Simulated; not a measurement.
The numbers below are computed, except where a source is named.
Ionisation ladder of lutetium, from Lu22+ to Lu43+. Each ion is in the ground configuration listed by NIST, and IE = E(next ion) - E(this ion). Code: a radial shooting solver on a logarithmic mesh with Libxc functionals. Model: scalar-relativistic Kohn-Sham, PBE, spin-polarised, spherical densities, finite nucleus; open shells are filled with parallel spins first (spin-orbit coupling, left out, can overturn this in heavy ions); Fermi nuclear charge, rms radius 5.37 fm.

species      configuration  E (hartree)  IE, Delta-SCF (eV)  <r> HOMO (bohr)  IE, NIST (eV)       kind  error (eV)
Lu22+        [Kr] 4d10 4f3  -14366.8202              622.87            0.494            630     theory        -7.1
Lu23+        [Kr] 4d10 4f2  -14343.9302              667.41            0.485            670     theory        -2.6
Lu24+        [Kr] 4d10 4f1  -14319.4033              712.99            0.477            713     theory        0.0
Lu25+            [Kr] 4d10  -14293.2015              946.88            0.482            941     theory        +5.9
Lu26+             [Kr] 4d9  -14258.4042              992.41            0.478            985     theory        +7.4
Lu27+             [Kr] 4d8  -14221.9337              1038.4            0.473           1032     theory        +6.4
Lu28+             [Kr] 4d7  -14183.7729              1084.8            0.469           1081     theory        +3.8
Lu29+             [Kr] 4d6  -14143.9069              1131.6            0.465           1130     theory        +1.6
Lu30+             [Kr] 4d5  -14102.3231              1191.5            0.460           1178     theory       +13.5
Lu31+             [Kr] 4d4  -14058.5379              1240.3            0.457           1242     theory        -1.7
Lu32+             [Kr] 4d3  -14012.9584              1289.5            0.453           1292     theory        -2.5
Lu33+             [Kr] 4d2  -13965.5685              1339.2            0.449           1345     theory        -5.8
Lu34+             [Kr] 4d1  -13916.3540              1389.2            0.445           1395     theory        -5.8
Lu35+                 [Kr]  -13865.3033              1615.8            0.442           1591     theory       +24.8
Lu36+    [Ar] 3d10 4s2 4p5  -13805.9242              1665.5            0.440           1641     theory       +24.5
Lu37+    [Ar] 3d10 4s2 4p4  -13744.7183              1714.7            0.437           1696     theory       +18.7
Lu38+    [Ar] 3d10 4s2 4p3  -13681.7029              1778.8            0.434           1747     theory       +31.8
Lu39+    [Ar] 3d10 4s2 4p2  -13616.3321              1829.9            0.431           1875     theory       -45.1
Lu40+    [Ar] 3d10 4s2 4p1  -13549.0841              1880.5            0.429           1933     theory       -52.5
Lu41+        [Ar] 3d10 4s2  -13479.9788              2078.9            0.417           2067     theory       +11.9
Lu42+        [Ar] 3d10 4s1  -13403.5793              2136.7            0.415           2126  semi-emp.       +11.2
Lu43+            [Ar] 3d10  -13325.0569              3612.9            0.186           3590     theory       +22.9

Reference values: NIST Atomic Spectra Database (exp. = measured, semi-emp. = semi-empirical, theory = theoretical value adopted there). Errors are taken from the NIST values before rounding. The ionisation energy per charge of the ion left behind rises most, in proportion, at Lu43+ ([Ar] 3d10), from 49.691 to 82.112 eV. Open shells are spherical and high-spin; term and fine-structure splittings are not resolved. Spin-orbit splitting is averaged out at the scalar-relativistic level.

Time and hardware: 23 timed runs behind this took 0.18 to 0.26 s of wall time each (median 0.23 s), on one thread (processor not recorded).
